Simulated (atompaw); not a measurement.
PBE PAW (atompaw) dataset for germanium, scalar-relativistic all-electron reference.

Ge (Z = 32), PAW, made with atompaw 4.2.0.5 (PBE, scalar-relativistic). Core [Ar], reference 3d10 4s2 4p2. Waves: 4s (bound): rc 2.05 bohr; 4s channel at -0.4 Ry: rc 1.80 bohr; 4p (bound): rc 2.05 bohr; 4p channel at 4 Ry: rc 2.05 bohr; 3d (bound): rc 0.90 bohr; 3d channel at -1.05 Ry: rc 0.90 bohr. Local part: ultrasoft scheme with l = 3 at 0 Ry, radius 1.35 bohr. Core correction: smooth core density matched at 1.50 bohr. Augmentation charge: gaussian compensation charge, radius 1.60 bohr; PAW radius 2.05 bohr; waves and projectors: modrrkj vanderbiltortho.

Question: Is a potential produced?

Answer: No. atompaw 4.2.0.5 stopped with "atompaw: The overlap operator has at least one negative eigenvalue!": the overlap operator built from these waves and projectors is not positive definite.

Cost: the atompaw run behind this lasted 6 s of wall time on one thread (processor not recorded).
